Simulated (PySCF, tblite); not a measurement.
A set of runs on `[Se]1C=CC1([SiH3])[SiH3]`; the geometry of each is named by its level. Settings lines and outputs come from a driver script.

C₃H₈SeSi₂.
Numbering: `[SiH3:1][C:2]1([SiH3:3])[CH:4]=[CH:5][Se:6]1` (hydrogens: H7, H8, H9 on Si1; H10, H11, H12 on Si3; H13 on C4; H14 on C5)

Step 1: GFN2-xTB geometry optimisation, gas phase (tblite 0.8.0) (from a force-field or distance-geometry start)
```json
{"job": {"kind": "relax", "xc": "GFN2-xTB", "basis": "xTB"}, "charge": 0, "multiplicity": 1}
```
```
step      E/eV     max force
  0    -463.95743    4.167
  1    -464.33460    1.613
  2    -464.49368    0.779
...
 32    -464.57181    0.011
 33    -464.57182    0.010
 34    -464.57184    0.012
 35    -464.57186    0.012
 36    -464.57187    0.006
```

Energy lowered by 14.2 kcal/mol over 36 steps; largest atomic force 0.006 eV/Å at the end. «max force» is the largest atomic force in eV/Å.

Step 2: GFN2-xTB harmonic vibrations, gas phase (tblite 0.8.0) (on the GFN2-xTB geometry)
```json
{"job": {"kind": "ir", "xc": "GFN2-xTB", "basis": "xTB"}, "charge": 0, "multiplicity": 1}
```
```
(table of modes left out)
```

36 modes from 101 to 3093 cm⁻¹ (unscaled, harmonic); zero-point energy 53.3 kcal/mol; all wavenumbers are real at this level.

Step 3: TDDFT CAM-B3LYP/def2-SVPD, vertical, gas phase, core orbitals frozen in the response (PySCF 2.14.0, density-fitted response routines) (on the GFN2-xTB geometry)
```json
{"job": {"kind": "uv", "xc": "CAM-B3LYP", "basis": "def2-SVPD", "nstates": 8, "ntriplets": 3}, "charge": 0, "multiplicity": 1}
```
```
...
Static polarisability (au): isotropic 111.903, principal 104.564 105.816 125.329
Singlet excitations
state   eV       nm        f      main configurations
  1   3.6109    343.4   0.00032   H->L 0.94
  2   5.3194    233.1   0.00349   H-1->L 0.94
  3   5.4519    227.4   0.03480   H->L+1 0.89
  4   5.5158    224.8   0.02582   H->L+2 0.78, H->L+3 0.09
  5   6.1272    202.4   0.00281   H->L+3 0.69, H->L+4 0.12, H->L+2 0.10
  6   6.3481    195.3   0.01567   H-2->L 0.36, H-3->L 0.31, H-1->L+1 0.22
  7   6.5789    188.5   0.00106   H->L+4 0.54, H->L+5 0.19, H->L+3 0.10
  8   6.7194    184.5   0.14348   H-2->L 0.40, H-3->L 0.31, H->L+7 0.09
Triplet excitations (Tamm-Dancoff, eV): 3.1886 3.9527 4.9813
```

HOMO -7.59 eV, LUMO -0.15 eV; lowest singlet 3.61 eV; lowest triplet 3.19 eV (Tamm–Dancoff); mean polarisability 111.9 au.

On an Arm Neoverse V1 with one thread, no GPU, on a shared host, this took 51 s and 0.98 GiB of memory at its peak.

Geometry of the electronic-property runs (GFN2-xTB):
```
atom  x, y, z in Å
Si1   -1.0949    1.3987   -0.6847
C2    -0.0174   -0.0622   -0.1091
Si3   -0.8433   -1.4333    0.9223
C4     1.3231    0.3386    0.3879
C5     2.1623   -0.1166   -0.5441
Se6    0.8899   -0.9000   -1.7269
H7    -2.2242    0.8653   -1.4451
H8    -0.2749    2.2846   -1.5093
H9    -1.5552    2.0996    0.5172
H10    0.1465   -2.4750    1.1918
H11   -1.2954   -0.8227    2.1754
H12   -1.9736   -1.9644    0.1618
H13    1.5251    0.8736    1.3012
H14    3.2313   -0.0867   -0.6606
```

 (This holds for the electronic-property runs.)
